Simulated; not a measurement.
Exchange energies: the exact (Fock) value of the Kohn-Sham orbitals and density-functional approximations, as 100 (|E| - |E exact|)/|E exact|, negative where the magnitude is too small. Species: Sb4+ [Kr] 4d10 5s1; Kr [Kr]. Method: non-relativistic Kohn-Sham, PBE, spin-polarised, spherical densities, point nucleus; computed with a radial shooting solver on a logarithmic mesh with Libxc functionals. Every spin shell is full or empty, so the densities are truly spherical. Functionals are evaluated on that one density, not self-consistently.

exact (hartree): Sb4+ -162.684; Kr -93.7540
LDA: Sb4+ -4.86; Kr -5.51
B88: Sb4+ 0.00; Kr +0.07
PBEsol: Sb4+ -2.28; Kr -2.51
WC: Sb4+ -0.89; Kr -0.95
AM05: Sb4+ -4.52; Kr -5.07
SOGGA: Sb4+ -2.30; Kr -2.53
G96: Sb4+ +0.33; Kr +0.34
EV93: Sb4+ -0.31; Kr -0.02
TPSS: Sb4+ -0.31; Kr -0.09
Tao-Mo: Sb4+ -0.83; Kr -0.65
MVS: Sb4+ +0.07; Kr +0.06

Run times: of two timed runs behind this, the shorter took 0.27 s of wall time and the longer 0.3 s, on one thread of Arm Neoverse N1. The hosts were shared with other jobs, which can slow a run.
